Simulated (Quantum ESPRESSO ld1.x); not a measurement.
Input (ld1.x (Quantum ESPRESSO 7.5)):

```
 &input
    atom='Ac',
    iswitch=1,
    rel=1,
    lsd=1,
    dft='SLA-NOC',
    config='[He] 2s1 2p6 3s2 3p0 4s0 3d0 4f0',
    verbosity='high',
    prefix='ld1',
    max_out_wfc=37,
    file_charge='ld1.rho',
 /
```

Output:

```
     Program LD1 v.7.5 starts

     --------------------------- All-electron run ----------------------------

     scalar relativistic calculation

     atomic number is 89.00
     dft =SLA-NOC   lsd =1 sic =0 latt =0  beta=0.20 tr2=1.0E-14
     Exchange-correlation= SLA-NOC
                           (   1   0   0   0   0   0   0)
     mesh =2137 r(mesh) =  99.42103 a.u. xmin = -8.00 dx = 0.00800
     1 Ry =  13.60569312 eV, c = 137.03599908

     n l     nl                  e(Ry)          e(Ha)          e(eV)
     1 0     1S 1( 1.00)   -8460.044408141   -4230.022204071-115104.7680241
     2 0     2S 1( 1.00)   -2005.093191783   -1002.546595891 -27280.6826504
     2 1     2P 1( 3.00)   -1776.039732997    -888.019866498 -24164.2515814
     3 0     3S 1( 1.00)    -824.579286724    -412.289643362 -11218.9727307
     3 1     3P 1( 0.00)    -758.044102635    -379.022051318 -10313.7154342
     4 0     4S 1( 0.00)    -442.686173977    -221.343086988  -6023.0522329
     3 2     3D 1( 0.00)    -714.244863681    -357.122431841  -9717.7964299
     4 3     4F 1( 0.00)    -389.409271196    -194.704635598  -5298.1830431
     1 0     1S 2( 1.00)   -8457.959429589   -4228.979714794-115076.4004457
     2 0     2S 2( 0.00)   -2002.633333698   -1001.316666849 -27247.2145762
     2 1     2P 2( 3.00)   -1773.832271933    -886.916135967 -24134.2175436
     3 0     3S 2( 1.00)    -824.071926844    -412.035963422 -11212.0697479
     3 1     3P 2( 0.00)    -757.606963629    -378.803481814 -10307.7678550
     4 0     4S 2( 0.00)    -442.497850974    -221.248925487  -6020.4899679
     3 2     3D 2( 0.00)    -713.430365566    -356.715182783  -9706.7146185
     4 3     4F 2( 0.00)    -389.330634479    -194.665317240  -5297.1131361

     final scf error:  9.0E-15 reached in  12 iterations

     Etot =  -33160.910958 Ry,  -16580.455479 Ha, -451177.178171 eV
     Total magnetization:    1.00 Bohr mag.

     Ekin =   40493.582643 Ry,   20246.791322 Ha,  550943.258898 eV
     Encl =  -75386.838694 Ry,  -37693.419347 Ha,-1025690.192781 eV
     Eh   =    2043.147504 Ry,    1021.573752 Ha,   27798.437941 eV
     Exc  =    -310.802411 Ry,    -155.401206 Ha,   -4228.682229 eV

     normalization and overlap integrals

     s(1S/1S) =  1.000000  <r> =   0.0143  <r2> =    0.0003  r(max) =   0.0086
     s(1S/2S) = -0.050591
     s(1S/3S) = -0.023950
     s(1S/4S) = -0.014670
     s(2S/2S) =  1.000000  <r> =   0.0593  <r2> =    0.0042  r(max) =   0.0502
     s(2S/3S) = -0.015895
     s(2S/4S) = -0.009090
     s(2P/2P) =  1.000000  <r> =   0.0545  <r2> =    0.0036  r(max) =   0.0424
     s(2P/3P) = -0.012221
     s(3S/3S) =  1.000000  <r> =   0.1426  <r2> =    0.0232  r(max) =   0.1352
     s(3S/4S) = -0.007381
     s(3P/3P) =  1.000000  <r> =   0.1425  <r2> =    0.0235  r(max) =   0.1352
     s(4S/4S) =  1.000000  <r> =   0.2645  <r2> =    0.0789  r(max) =   0.2670
     s(3D/3D) =  1.000000  <r> =   0.1260  <r2> =    0.0183  r(max) =   0.1072
     s(4F/4F) =  1.000000  <r> =   0.2235  <r2> =    0.0556  r(max) =   0.1986
     s(1S/1S) =  1.000000  <r> =   0.0143  <r2> =    0.0003  r(max) =   0.0086
     s(1S/2S) = -0.050571
     s(1S/3S) = -0.023937
     s(1S/4S) = -0.014665
     s(2S/2S) =  1.000000  <r> =   0.0593  <r2> =    0.0042  r(max) =   0.0502
     s(2S/3S) = -0.015881
     s(2S/4S) = -0.009085
     s(2P/2P) =  1.000000  <r> =   0.0545  <r2> =    0.0036  r(max) =   0.0424
     s(2P/3P) = -0.012215
     s(3S/3S) =  1.000000  <r> =   0.1427  <r2> =    0.0233  r(max) =   0.1352
     s(3S/4S) = -0.007374
     s(3P/3P) =  1.000000  <r> =   0.1426  <r2> =    0.0235  r(max) =   0.1352
     s(4S/4S) =  1.000000  <r> =   0.2646  <r2> =    0.0790  r(max) =   0.2691
     s(3D/3D) =  1.000000  <r> =   0.1262  <r2> =    0.0183  r(max) =   0.1072
     s(4F/4F) =  1.000000  <r> =   0.2236  <r2> =    0.0557  r(max) =   0.1986

     ------------------------ End of All-electron run ------------------------
```

Run on one thread of a shared host, so times are rough (Intel(R) Xeon(R) Processor @ 2.60GHz): 0.52 s of CPU time, 0.89 s wall, 12 iterations on 2137 mesh points.
